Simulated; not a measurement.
Consider the substitution at a C–C bond: `ClC(=[Se])CBr` + HCl → `ClC(Cl)=[Se]` + `CBr`.

Gas-phase electronic energies from the program, PBE0-D4/def2-TZVP geometries. CCSD(T)/CBS adds triple-zeta CCSD(T) − MP2 to the extrapolated MP2 energy (def2 sets, frozen cores). This one scheme is used for every species. DFT in def2-TZVPP. B3LYP here is the variant with VWN-RPA as its local correlation; programs differ in this. For Br, Se outer-core shells are correlated without core-valence functions, which leaves a few kJ/mol of doubt a bond. Scalar relativity is left out up to krypton. One conformer a species, not always the lowest.

`ClC(=[Se])CBr`:

Z-matrix (Å, degrees):
```
C
Br 1 1.949
C 1 1.487 2 110.9
H 1 1.085 2 106.6 3 120.4
H 1 1.090 2 105.8 3 -120.8
Se 3 1.752 1 123.4 2 111.8
Cl 3 1.717 1 113.5 2 -69.7
```

HCl:

```xyz
2

Cl    0.059    0.594   -0.230
H    -0.059   -0.594    0.230
```

`ClC(Cl)=[Se]`:

Cartesian coordinates in Å:
```
Cl 1.661 0.262 -0.140
C -0.029 0.032 -0.001
Cl -0.430 -1.619 0.203
Se -1.203 1.326 -0.062
```

`CBr`:

Z-matrix (Å, degrees):
```
C
Br 1 1.933
H 1 1.086 2 108.0
H 1 1.086 2 108.0 3 -120.0
H 1 1.086 2 108.0 3 120.0
```

| level | ΔE (kcal/mol) | difference from CCSD(T)/CBS |
| --- | --- | --- |
| PBE-D4 | 6.2 | -3.6 |
| revPBE-D4 | 6.7 | -3.1 |
| PBE0-D4 | 7.9 | -1.9 |
| B3LYP-D4 | 7.9 | -1.9 |
| r2SCANh-D4 | 7.4 | -2.4 |
| r2SCAN0-D4 | 8.1 | -1.7 |
| BHLYP-D4 | 9.6 | -0.2 |
| ωB97X-V | 8.4 | -1.4 |
| ωB97M-V | 8.5 | -1.3 |
| B2PLYP | 7.6 | -2.2 |
| PBE | 5.0 | -4.8 |
| BLYP | 4.2 | -5.6 |
| r2SCANh | 7.0 | -2.8 |
| CAM-B3LYP | 7.4 | -2.4 |
| LC-ωPBE | 7.9 | -1.9 |
| CCSD(T)/def2-SVP | 11.2 | 1.4 |
| CCSD(T)/CBS | 9.8 | 0 |

Largest T1 diagnostic among the species: 0.014.

Leaving LDA and LC-ωPBE aside and taking each functional with its dispersion term where it has one, the values spread over 3.4 kcal/mol, from PBE-D4 to BHLYP-D4. LDA lies +2.5 kcal/mol from PBE without D4. From PBE to PBE0 (25 % exact exchange), in def2-TZVPP and without D4, ΔE moves by +1.8 kcal/mol.

CCSD(T)/CBS has its own doubt, a few kJ/mol and more with outer-core shells, so smaller differences from it don't rank the levels.

Wall times of runs on species here (2 to 7 atoms): revPBE-D4/def2-TZVPP single point (4 runs), 0.2 to 3.8 s each on 2 threads; BHLYP-D4/def2-TZVPP single point (4 runs), 0.25 to 8 s each on 2 threads; LC-wPBE/def2-TZVPP single point (2 runs), 3.1 to 5.5 s each on 2 threads; r2SCANh-D4/def2-TZVPP single point (4 runs), 0.6 to 13 s each on 2 threads; B97M-V/def2-TZVPP single point (4 runs), 0.7 to 17 s each on 2 threads; PBE0-D4/def2-TZVP vibrational analysis (4 runs), 1.5 to 78 s each on 2 threads, plus one NVIDIA H100 GPU for one of the runs. They ran on AMD EPYC 7R13 or Arm Neoverse V1 (where recorded). Some hosts and some GPUs were shared, and the program was a development build.
